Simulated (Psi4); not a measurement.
Hf, charge +2, triplet (a state made from the parent by changing its charge; the spin is typed, not shown lowest) (core potentials on Hf); Psi4 1.11 with HF/def2-SV(P).

Here is a job for Psi4.
```
memory 2 GB

molecule mol {
2 3
  Hf    0.000000    0.000000    0.000000
}

set basis def2-sv(p)
set reference rohf

energy('scf')
print_variables()
```

Problem. What does Psi4 print? Leave out banner, timings and long lists.

Solution. 
```
   => Loading Basis Set <=

    Name: DEF2-SV(P)
    Role: ORBITAL
    Keyword: BASIS

    !!!  WARNING: ECP capability is in beta. Please check occupations closely.  !!!

         ---------------------------------------------------------
                                   SCF
               by Justin Turney, Rob Parrish, Andy Simmonett
                          and Daniel G. A. Smith
                             ROHF Reference
         ---------------------------------------------------------

  ==> Geometry <==

    Molecular point group: d2h
    Geometry (in Angstrom), charge = 2, multiplicity = 3:

       Center              X                  Y                   Z               Mass
    ------------   -----------------  -----------------  -----------------  -----------------
         HF           0.000000000000     0.000000000000     0.000000000000   179.946557000000

  Running in d2h symmetry.

  Rotational constants: A = ************  B = ************  C = ************ [cm^-1]
  Rotational constants: A = ************  B = ************  C = ************ [MHz]
  Nuclear repulsion =    0.000000000000000

  Charge       = 2
  Multiplicity = 3
  Electrons    = 10
  Nalpha       = 6
  Nbeta        = 4

  ==> Algorithm <==

  SCF Algorithm Type is DF.
  DIIS enabled.
  MOM disabled.
  Fractional occupation disabled.
  Guess Type is CORE.
  Energy threshold   = 1.00e-06
  Density threshold  = 1.00e-06
  Integral threshold = 1.00e-12

  ==> Primary Basis <==

  Basis Set: DEF2-SV(P)
    Blend: DEF2-SV(P)
    Number of shells: 11
    Number of basis functions: 25
    Number of Cartesian functions: 27
    Spherical Harmonics?: true
    Max angular momentum: 2

  Core potential: DEF2-SV(P)
    Number of shells: 4
    Number of ECP primitives: 10
    Number of ECP core electrons: 60
    Max angular momentum: 3

   => Loading Basis Set <=

    Name: (DEF2-SV(P) AUX)
    Role: JKFIT
    Keyword: DF_BASIS_SCF

  ==> Integral Setup <==

  SCF_SUBTYPE=INCORE selected. In-core MEM_DF algorithm will be used.
  Using in-core AOs.

  ==> MemDFJK: Density-Fitted J/K Matrices <==

    J tasked:                   Yes
    K tasked:                   Yes
    wK tasked:                   No
    Algorithm:                 Core
    Schwarz Cutoff:           1E-12
    Mask sparsity (%):       0.0000
    Fitting Condition:        1E-10

   => Auxiliary Basis Set <=

  Basis Set: (DEF2-SV(P) AUX)
    Blend: DEF2-UNIVERSAL-JKFIT
    Number of shells: 45
[...]
   @DF-ROHF iter   7:   -46.65420906690097   -6.74486e-07   2.72073e-05 DIIS
   @DF-ROHF iter   8:   -46.65419860471088    1.04622e-05   6.11720e-06 DIIS
   @DF-ROHF iter   9:   -46.65419848672586    1.17985e-07   2.40744e-06 DIIS
   @DF-ROHF iter  10:   -46.65419848947188   -2.74602e-09   1.25622e-06 DIIS
   @DF-ROHF iter  11:   -46.65419849020002   -7.28136e-10   1.25400e-06 DIIS
   @DF-ROHF iter  12:   -46.65419841685752    7.33425e-08   9.45487e-07 DIIS
  Energy and wave function converged.

  ==> Post-Iterations <==

    Orbital Energies [Eh]
    ---------------------

    Doubly Occupied:

[...]
       1B2u   -2.180664

    Singly Occupied:

[...]
    Virtual:

[...]
      10Ag   706.114809

    Final Occupation by Irrep:
             Ag   B1g   B2g   B3g    Au   B1u   B2u   B3u
    DOCC [     1,    0,    0,    0,    0,    1,    1,    1 ]
    SOCC [     2,    0,    0,    0,    0,    0,    0,    0 ]
    NA   [     3,    0,    0,    0,    0,    1,    1,    1 ]
    NB   [     1,    0,    0,    0,    0,    1,    1,    1 ]

  @DF-ROHF Final Energy:   -46.65419841685752

   => Energetics <=

    Nuclear Repulsion Energy =              0.0000000000000000
    One-Electron Energy =                 -71.5024921044866630
    Two-Electron Energy =                  24.8482936876291447
    Total Energy =                        -46.6541984168575183

Computation Completed

Properties will be evaluated at   0.000000,   0.000000,   0.000000 [a0]

Properties computed using the SCF density matrix

 Multipole Moments:

 ------------------------------------------------------------------------------------
     Multipole            Electronic (a.u.)      Nuclear  (a.u.)        Total (a.u.)
 ------------------------------------------------------------------------------------

 L = 1.  Multiply by 2.5417464519 to convert [e a0] to [Debye]
 Dipole X            :          0.0000000            0.0000000            0.0000000
 Dipole Y            :          0.0000000            0.0000000            0.0000000
 Dipole Z            :          0.0000000            0.0000000            0.0000000
 Magnitude           :                                                    0.0000000

 ------------------------------------------------------------------------------------

  Variable Map:
  ----------------------------------------------------------------------------
[...]
  Array Variable Map:
  ----------------------------------------------------------------------------
[...]
[...]
```
